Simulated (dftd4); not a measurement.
C$_{7}$H$_{8}$CuN, charge +1, doublet, at the geometry of the source list (the multiplicity is a formal guess); D4 for b3lyp run with dftd4.

Here is a job for dftd4.
```
$ dftd4 mol.xyz --func b3lyp --charge 1 --json dftd4.json --noedisp

# file mol.xyz
17

Cu    -0.15700000    -0.05940000    -0.22970000
C     -2.08770000    -0.64720000    -0.99490000
C     -1.12710000    -1.60180000    -1.39060000
C     -0.17370000    -0.95050000    -2.20060000
C     -0.54490000     0.40630000    -2.30600000
C     -1.72780000     0.59380000    -1.56120000
H     -2.98270000    -0.84810000    -0.42900000
H     -1.16110000    -2.65790000    -1.17820000
H      0.64870000    -1.42200000    -2.71350000
H     -0.05480000     1.14980000    -2.91310000
H     -2.29980000     1.50530000    -1.50130000
C      2.20380000     0.85620000     3.28850000
N      1.44550000     0.56290000     2.16050000
C      0.81160000     0.31330000     1.21620000
H      2.13080000     1.92260000     3.50960000
H      3.24720000     0.59390000     3.10520000
H      1.82920000     0.28290000     4.13840000
```

What the program printed (banner, timings and long lists left out):

```
                    ____  _____ _____     ____  _  _
      -------------|  _ \|  ___|_   _|---|  _ \| || |------------
     |             | | | | |_    | | ___ | | | | || |_           |
     |             | |_| |  _|   | ||___|| |_| |__   _|          |
     |             |____/|_|     |_|     |____/   |_|            |
     |             ===================================           |
     |            E. Caldeweyher, S. Ehlert & S. Grimme          |
     |          Mulliken Center for Theoretical Chemistry        |
     |                    University of Bonn                     |
      -----------------------------------------------------------

Rational (Becke-Johnson) damping: b3lyp-D4-ATM
---------------------
  s6         1.0000
  s8         2.0293
  s9         1.0000
  a1         0.4087
  a2         4.5381
 alp        16.0000
--------------------

Dispersion energy:      -2.4157193166616E-02 Eh

[Info] JSON dump of results written to 'dftd4.json'
```
